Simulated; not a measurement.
Nudged elastic band run: ClH$_{6}$NSSi

The input (input.yaml):

```yaml
crystal:
  periodic: [false, false, false]
  atoms:
    - { symbol: Si, position_ang: [-0.150371, 0.764881, 0.122795] }
    - { symbol: "N", position_ang: [-0.543639, 0.25816, 1.697289] }
    - { symbol: H, position_ang: [-0.583869, -0.714321, 1.924689] }
    - { symbol: H, position_ang: [-0.304289, 0.812916, 2.491781] }
    - { symbol: Cl, position_ang: [1.850968, 0.465924, -0.405533] }
    - { symbol: H, position_ang: [-0.371741, 2.208676, 0.011981] }
    - { symbol: H, position_ang: [-0.91659, -0.014148, -0.852157] }
    - { symbol: S, position_ang: [0.814002, -3.508375, 1.403846] }
    - { symbol: H, position_ang: [1.711288, -3.43175, 2.377616] }
    - { symbol: H, position_ang: [1.597041, -2.937563, 0.498192] }
basis:
  gaussian: { orbitals: "6-31G*" }
hamiltonian:
  xc: hf
neb:
  order_check: false
  images: 5
  f_tol: 0.05
  max_iterations: 60
  final_atoms:
    - { symbol: Si, position_ang: [0.7683384, -0.3292803, 0.01045082] }
    - { symbol: "N", position_ang: [-0.7308165, -0.31653451, 2.22559241] }
    - { symbol: H, position_ang: [-1.39430031, -1.07032359, 2.24622323] }
    - { symbol: H, position_ang: [-1.24958778, 0.54225172, 2.26429666] }
    - { symbol: Cl, position_ang: [1.92567441, -0.27274983, -1.74628441] }
    - { symbol: H, position_ang: [1.24699745, 0.83106886, 0.75649381] }
    - { symbol: H, position_ang: [-0.59781479, -0.21745195, -0.49279976] }
    - { symbol: S, position_ang: [1.22809381, -2.22083071, 0.92147386] }
    - { symbol: H, position_ang: [2.09185582, -2.66453739, 0.01829974] }
    - { symbol: H, position_ang: [-0.18564051, -0.3772123, 3.06675264] }
  initial_path:
    images:
      - { positions_ang: [[-0.150371, 0.764881, 0.122795], [-0.543639, 0.25816, 1.697289], [-0.583869, -0.714321, 1.924689], [-0.304289, 0.812916, 2.491781], [1.850968, 0.465924, -0.405533], [-0.371741, 2.208676, 0.011981], [-0.91659, -0.014148, -0.852157], [0.814002, -3.508375, 1.403846], [1.711288, -3.43175, 2.377616], [1.597041, -2.937563, 0.498192]] }
      - { positions_ang: [[-0.04786736, 0.53520967, 0.08646856], [-0.4537909, 0.12678069, 1.84151201], [-0.7967549, -0.63938983, 2.09805228], [-0.04829663, 0.57997393, 2.61079697], [1.9884748, 0.38340586, -0.36036601], [-0.4095398, 1.9001716, -0.15694026], [-0.72877844, -0.3716528, -0.80314729], [0.99842232, -2.96962247, 1.22217997], [1.36963222, -3.30660879, 1.74619485], [1.2312987, -2.33386786, 0.98574792]] }
      - { positions_ang: [[0.05463627, 0.30553833, 0.05014213], [-0.36394281, -0.00459861, 1.98573502], [-1.00964081, -0.56445865, 2.27141555], [0.20769575, 0.34703186, 2.72981293], [2.1259816, 0.30088771, -0.31519901], [-0.44733859, 1.5916672, -0.32586151], [-0.54096689, -0.7291576, -0.75413758], [1.18284263, -2.43086993, 1.04051394], [1.02797644, -3.18146759, 1.1147737], [0.86555641, -1.73017272, 1.47330384]] }
      - { positions_ang: [[0.15713991, 0.075867, 0.01381569], [-0.27409471, -0.13597792, 2.12995804], [-1.22252671, -0.48952748, 2.44477883], [0.46368812, 0.11408979, 2.8488289], [2.2634884, 0.21836957, -0.27003202], [-0.48513739, 1.2831628, -0.49478277], [-0.35315533, -1.08666241, -0.70512787], [1.36726295, -1.8921174, 0.85884791], [0.68632066, -3.05632638, 0.48335254], [0.49981411, -1.12647757, 1.96085975]] }
      - { positions_ang: [[0.36087274, -0.0591821, 0.01269407], [-0.42633531, -0.19616345, 2.16183616], [-1.27978458, -0.68312619, 2.37859363], [-0.10740384, 0.25681043, 2.65398482], [2.15088373, 0.0546631, -0.76211615], [0.09224089, 1.13246482, -0.07769057], [-0.43470848, -0.79692559, -0.63435184], [1.32087324, -2.0016885, 0.87972323], [1.15483238, -2.92573005, 0.32833494], [0.27132924, -0.87672248, 2.32949072]] }
      - { positions_ang: [[0.56460557, -0.1942312, 0.01157244], [-0.5785759, -0.25634898, 2.19371429], [-1.33704244, -0.87672489, 2.31240843], [-0.67849581, 0.39953107, 2.45914074], [2.03827907, -0.10904336, -1.25420028], [0.66961917, 0.98176684, 0.33940162], [-0.51626164, -0.50718877, -0.5635758], [1.27448352, -2.11125961, 0.90059855], [1.6233441, -2.79513372, 0.17331734], [0.04284436, -0.62696739, 2.69812168]] }
      - { positions_ang: [[0.7683384, -0.3292803, 0.01045082], [-0.7308165, -0.31653451, 2.22559241], [-1.39430031, -1.07032359, 2.24622323], [-1.24958778, 0.54225172, 2.26429666], [1.92567441, -0.27274983, -1.74628441], [1.24699745, 0.83106886, 0.75649381], [-0.59781479, -0.21745195, -0.49279976], [1.22809381, -2.22083071, 0.92147386], [2.09185582, -2.66453739, 0.01829974], [-0.18564051, -0.3772123, 3.06675264]] }
```

Run as:

```bash
$ dft run input.yaml --threads 1 --pin off --max-ram 2048MiB --backend cpu --events-out ev --progress --plain --runs-dir out
```

Output, in part (warnings, iteration lines, the closing report on the highest movable image, with atoms numbered from 0):

```
NEB end point (image 0): max|allowed force component| = 6.447e-3 eV/Å (the criterion of neb.relax_end_points is 1.000e-2)
NEB end point (image 6): max|allowed force component| = 3.107e-2 eV/Å (the criterion of neb.relax_end_points is 1.000e-2)
NEB iter   1: max|band force component| = 1.250e2 eV/Å  barrier→ = 40.5933 eV  barrier← = 40.6556 eV  Δτ_max = 0.2000 Å  (242 SCF iters)
NEB iter   2: max|band force component| = 4.628e1 eV/Å  barrier→ = 11.4151 eV  barrier← = 11.4775 eV  Δτ_max = 0.2000 Å  (163 SCF iters)
NEB iter   3: max|band force component| = 2.605e1 eV/Å  barrier→ = 5.0342 eV  barrier← = 5.0965 eV  Δτ_max = 0.1989 Å  (154 SCF iters)
NEB iter   4: max|band force component| = 1.116e1 eV/Å  barrier→ = 2.1968 eV  barrier← = 2.2591 eV  Δτ_max = 0.1850 Å  (150 SCF iters)
NEB iter   5: max|band force component| = 6.274e0 eV/Å  barrier→ = 2.1525 eV  barrier← = 2.2148 eV  Δτ_max = 0.2000 Å  (158 SCF iters)
NEB iter   6: max|band force component| = 6.378e0 eV/Å  barrier→ = 2.0310 eV  barrier← = 2.0934 eV  Δτ_max = 0.1001 Å  (155 SCF iters)
NEB iter   7: max|band force component| = 5.322e0 eV/Å  barrier→ = 1.9331 eV  barrier← = 1.9954 eV  Δτ_max = 0.1026 Å  (163 SCF iters)
NEB iter   8: max|band force component| = 3.713e0 eV/Å  barrier→ = 1.9033 eV  barrier← = 1.9656 eV  Δτ_max = 0.1014 Å  (155 SCF iters)
NEB iter   9: max|band force component| = 1.946e0 eV/Å  barrier→ = 1.9413 eV  barrier← = 2.0037 eV  Δτ_max = 0.1011 Å  (163 SCF iters)
NEB iter  10: max|band force component| = 1.267e0 eV/Å  barrier→ = 1.9695 eV  barrier← = 2.0319 eV  Δτ_max = 0.1016 Å  (163 SCF iters)
NEB iter  11: max|band force component| = 9.795e-1 eV/Å  barrier→ = 1.8612 eV  barrier← = 1.9235 eV  Δτ_max = 0.1009 Å  (161 SCF iters)
NEB iter  12: max|band force component| = 1.193e0 eV/Å  barrier→ = 1.8111 eV  barrier← = 1.8735 eV  Δτ_max = 0.0502 Å  (159 SCF iters)
NEB iter  13: max|band force component| = 6.090e-1 eV/Å  barrier→ = 1.7595 eV  barrier← = 1.8218 eV  Δτ_max = 0.1009 Å  (161 SCF iters)
NEB iter  14: max|band force component| = 5.749e-1 eV/Å  barrier→ = 1.6223 eV  barrier← = 1.6846 eV  Δτ_max = 0.1004 Å  (161 SCF iters)
NEB iter  15: max|band force component| = 5.986e-1 eV/Å  barrier→ = 1.5103 eV  barrier← = 1.5727 eV  CI = image 3  Δτ_max = 0.2000 Å  (155 SCF iters)
NEB iter  16: max|band force component| = 1.677e0 eV/Å  barrier→ = 1.7685 eV  barrier← = 1.8309 eV  CI = image 3  Δτ_max = 0.1003 Å  (156 SCF iters)
NEB iter  17: max|band force component| = 1.513e0 eV/Å  barrier→ = 1.8454 eV  barrier← = 1.9078 eV  CI = image 3  Δτ_max = 0.1985 Å  (159 SCF iters)
NEB iter  18: max|band force component| = 1.124e0 eV/Å  barrier→ = 1.8876 eV  barrier← = 1.9500 eV  CI = image 3  Δτ_max = 0.1422 Å  (159 SCF iters)
NEB iter  19: max|band force component| = 6.460e-1 eV/Å  barrier→ = 1.7967 eV  barrier← = 1.8591 eV  CI = image 3  Δτ_max = 0.1696 Å  (159 SCF iters)
NEB iter  20: max|band force component| = 4.868e-1 eV/Å  barrier→ = 1.7413 eV  barrier← = 1.8037 eV  CI = image 3  Δτ_max = 0.0920 Å  (152 SCF iters)
NEB iter  21: max|band force component| = 4.207e-1 eV/Å  barrier→ = 1.7217 eV  barrier← = 1.7841 eV  CI = image 3  Δτ_max = 0.0930 Å  (153 SCF iters)
NEB iter  22: max|band force component| = 2.134e-1 eV/Å  barrier→ = 1.7119 eV  barrier← = 1.7742 eV  CI = image 3  Δτ_max = 0.0767 Å  (152 SCF iters)
NEB iter  23: max|band force component| = 2.343e-1 eV/Å  barrier→ = 1.7076 eV  barrier← = 1.7699 eV  CI = image 3  Δτ_max = 0.0391 Å  (153 SCF iters)
NEB iter  24: max|band force component| = 1.424e-1 eV/Å  barrier→ = 1.7044 eV  barrier← = 1.7668 eV  CI = image 3  Δτ_max = 0.0392 Å  (160 SCF iters)
NEB iter  25: max|band force component| = 1.450e-1 eV/Å  barrier→ = 1.7053 eV  barrier← = 1.7677 eV  CI = image 3  Δτ_max = 0.0195 Å  (160 SCF iters)
NEB iter  26: max|band force component| = 1.011e-1 eV/Å  barrier→ = 1.7037 eV  barrier← = 1.7660 eV  CI = image 3  Δτ_max = 0.0195 Å  (142 SCF iters)
NEB iter  27: max|band force component| = 8.242e-2 eV/Å  barrier→ = 1.7032 eV  barrier← = 1.7655 eV  CI = image 3  Δτ_max = 0.0195 Å  (132 SCF iters)
NEB iter  28: max|band force component| = 5.490e-2 eV/Å  barrier→ = 1.7030 eV  barrier← = 1.7653 eV  CI = image 3  Δτ_max = 0.0195 Å  (137 SCF iters)
NEB iter  29: max|band force component| = 3.516e-2 eV/Å  barrier→ = 1.7029 eV  barrier← = 1.7653 eV  CI = image 3  Δτ_max = 0.0000 Å  (317 SCF iters)
Total energy: -32758.66779807 eV, -1203.8588369566 hartree
Atom 0 at     0.228011     0.029139     0.083079 Å, force    -0.010189     0.006122    -0.005375 eV/Å
Atom 1 at    -0.073354    -0.236686     1.923429 Å, force    -0.002692     0.018911     0.016177 eV/Å
Atom 2 at    -1.052504    -0.248140     2.167012 Å, force     0.004295    -0.012985     0.006019 eV/Å
Atom 3 at     0.382116     0.465400     2.488226 Å, force    -0.005583     0.005520    -0.009140 eV/Å
Atom 4 at     2.104896     0.766746    -0.195586 Å, force     0.003639    -0.001173    -0.003247 eV/Å
Atom 5 at    -0.621476     1.230683    -0.041596 Å, force     0.008958    -0.006023     0.002708 eV/Å
Atom 6 at    -0.341960    -0.984953    -0.780566 Å, force     0.004438     0.003207     0.001848 eV/Å
Atom 7 at     1.533792    -2.556176     0.954695 Å, force     0.005893     0.002678     0.004371 eV/Å
Atom 8 at     0.578854    -3.399508     0.561775 Å, force    -0.005322    -0.004734    -0.001072 eV/Å
Atom 9 at     0.364425    -1.162104     2.110031 Å, force    -0.003438    -0.011523    -0.012289 eV/Å
Dipole moment:    -1.373472     1.189238     0.566146 e Å
```

The run converged. Neighbouring images differ by up to 1.6 eV, so the band resolves the path poorly. A vibrational analysis at the climbing image gives one clearly imaginary mode, 169i cm⁻¹: a first-order saddle point. The orbitals stay closed-shell, which can raise the energy where a bond breaks towards radicals; this wasn't checked here.

Final band (atoms are numbered from 1 in the order of the input):

```csv
image,path coordinate (Å),energy (kcal/mol),Si1–N2 (Å),S8–H10 (Å),Si1–S8 (Å)
0,0.00,0.0,1.70,1.33,4.56
1,2.08,1.0,1.70,1.32,4.07
2,4.17,3.1,1.71,1.33,4.47
3,6.25,39.3,1.88,2.16,3.02
4,8.38,13.5,2.81,2.85,2.17
5,10.51,1.1,3.09,3.13,2.14
6,12.64,-1.4,2.67,3.16,2.15
```

Run time: 4.6 min on 1 thread of Arm Neoverse V2, with other jobs on the host, peak memory 0.17 GiB.
